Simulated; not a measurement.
The numbers below are computed, except where a source is named.
Cf3+, configuration [Rn] 5f9 (the NIST ground configuration). Code: a radial shooting solver on a logarithmic mesh with Libxc functionals. Model: Dirac Kohn-Sham, BLYP, spin-unpolarised, spherical densities, point nucleus; open shells fill j = l - 1/2 first.

Unscreened Slater integrals over Kohn-Sham orbitals (cm^-1). Large and small components are both included.

integral,value
"F0(5f7/2,5f7/2)",174230
"F2(5f7/2,5f7/2)",85995
"F4(5f7/2,5f7/2)",55967
"F6(5f7/2,5f7/2)",41027
"F0(5f7/2,5f5/2)",176670
"F2(5f7/2,5f5/2)",87264
"F4(5f7/2,5f5/2)",56831
"G2(5f7/2,5f5/2)",87131
"G4(5f7/2,5f5/2)",56761
"G6(5f7/2,5f5/2)",41628
"F0(5f7/2,6p3/2)",134650
"F2(5f7/2,6p3/2)",58046
"G2(5f7/2,6p3/2)",36755
"G4(5f7/2,6p3/2)",27285
"F0(5f7/2,6p1/2)",150480
"G4(5f7/2,6p1/2)",37631
"F0(5f5/2,5f5/2)",179200
"F2(5f5/2,5f5/2)",88657
"F4(5f5/2,5f5/2)",57796
"F0(5f5/2,6p3/2)",135640
"F2(5f5/2,6p3/2)",57468
"G2(5f5/2,6p3/2)",35131
"G4(5f5/2,6p3/2)",26272
"F0(5f5/2,6p1/2)",151900
"G2(5f5/2,6p1/2)",50606
"F0(6p3/2,6p3/2)",118130
"F2(6p3/2,6p3/2)",64710
"F0(6p3/2,6p1/2)",126560
"G2(6p3/2,6p1/2)",63888
"F0(6p1/2,6p1/2)",138090

The run behind this took 0.36 s of wall time on one thread (processor not recorded).
